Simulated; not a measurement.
A set of 12 reactions (group exchange), with CCSD(T)/CBS values in kJ/mol:

| reaction | ΔE |
| --- | --- |
| `CC=C=C(C)F` + `C[CH2][MgH]` → `C[CH2][Mg][CH3]` + `C=C=C(C)F` | -24.0 |
| `N[B]([GeH3])CF` + `OC=S` → `NB(O)CF` + `S=[CH][GeH3]` | -132.0 |
| `CO[Si](Cl)(Cl)N(C)C` + SiH₄ → `CO[Si]([SiH3])(Cl)Cl` + `CNC` | 73.3 |
| `[Br][Ge][Br]` + CH₄ → `[CH3][Ge][Br]` + HBr | 147.8 |
| `[CH3][Al]([CH3])[Cl]` + `C=C=CF` → `C=C=C(C)F` + `[CH3][AlH][Cl]` | 24.5 |
| `[BH2][AlH2]` + `CCl` → `[AlH2][CH2]Cl` + BH₃ | -16.9 |
| `C[CH2][AlH][O][SiH3]` + `FCF` → `[F][AlH][O][SiH3]` + `CCCF` | -232.9 |
| `F[SiH2]P` + `CC` → `CC[SiH2]P` + H–F | 132.0 |
| `F/C=C(\[SiH3])S` + `O=COCF` → `O=COC(F)[SiH3]` + `F/C=C\S` | 24.6 |
| `CN[SiH](C)O` + `O[SiH2]O` → `C[SiH](O)[SiH](O)O` + CH₃NH₂ | 90.0 |
| `[OH][InH][F]` + `C=CC(C)S` → `C=[CH][InH][F]` + `CC(O)S` | 93.5 |
| `C=C[SiH2]S[SiH](Cl)Cl` + `[SiH3]S` → `C=C[SiH2][SiH2]S` + `S[SiH](Cl)Cl` | 69.4 |

Computed with an electronic-structure code on PBE0-D4/def2-TZVP structures; ΔE is electronic, products minus reactants. CCSD(T)/CBS adds triple-zeta CCSD(T) − MP2 to the extrapolated MP2 energy (def2 sets, frozen cores). This one scheme is used for every species. Double bonds are as drawn, so ΔE can hold a change between cis and trans. DFT in def2-TZVPP. B3LYP here is the variant with VWN-RPA as its local correlation; programs differ in this. def2 core potentials past Kr. For Br, Ge, In, Mg outer-core shells are correlated without core-valence functions, which leaves a few kJ/mol of doubt a bond. Scalar relativity is left out up to krypton. One conformer a species, not always the lowest.

Problem. Give the mean, mean absolute and largest difference (level minus CCSD(T)/CBS, kJ/mol) for: PBE0-D4, B3LYP-D4, ωB97X-V, ωB97M-V, B2PLYP, PBE, B3LYP, HF/def2-TZVPP, MP2/def2-TZVPP, SCS-MP2/def2-TZVPP, CCSD(T)/def2-TZVPP, MP2/def2-QZVPP, SCS-MP2/def2-QZVPP, MP2/CBS(def2). (Estimate.)

Solution. Computed: 
| level | mean | mean absolute | largest |
| --- | --- | --- | --- |
| PBE0-D4 | 1.5 | 9.8 | 21.1 |
| B3LYP-D4 | 3.2 | 6.1 | 13.9 |
| ωB97X-V | 1.9 | 5.6 | 13.0 |
| ωB97M-V | 2.7 | 4.8 | 10.9 |
| B2PLYP | 2.0 | 4.3 | 14.1 |
| PBE | 0.1 | 13.8 | 30.9 |
| B3LYP | 1.4 | 9.0 | 20.2 |
| HF/def2-TZVPP | 3.7 | 9.5 | 33.0 |
| MP2/def2-TZVPP | 2.3 | 4.9 | 11.4 |
| SCS-MP2/def2-TZVPP | 2.3 | 5.1 | 8.7 |
| CCSD(T)/def2-TZVPP | 0.6 | 2.9 | 6.8 |
| MP2/def2-QZVPP | 2.0 | 5.3 | 10.2 |
| SCS-MP2/def2-QZVPP | 1.9 | 5.2 | 8.8 |
| MP2/CBS(def2) | 1.7 | 5.7 | 10.9 |

The largest T1 diagnostic in the set is 0.018, for `OC=S` (customary mark 0.02).

CCSD(T)/CBS is a level of theory with its own doubt, and the functionals carry their triple-zeta basis error, so these figures describe this set and don't rank the functionals.

Wall times of runs on species here (2 to 17 atoms): PBE0-D4/def2-TZVPP single point (47 runs), 0.15 to 19 s each on 2 to 4 threads, plus one NVIDIA H100 GPU for 3 of the runs; wB97X-V/def2-TZVPP single point (47 runs), 0.4 to 40 s each on 2 to 4 threads, plus one NVIDIA H100 GPU for 3 of the runs; MP2/def2-QZVPP single point (32 runs), 3.9 to 53 s each on 2 to 4 threads, plus one NVIDIA H100 GPU for 4 of the runs; PBE0-D4/def2-TZVP vibrational analysis (34 runs), 1.2 s to 4.8 min each on 2 to 4 threads. They ran on various AMD EPYC, Arm Neoverse and Intel Xeon processors (where recorded). Some hosts and some GPUs were shared with other jobs. The program was a development build.
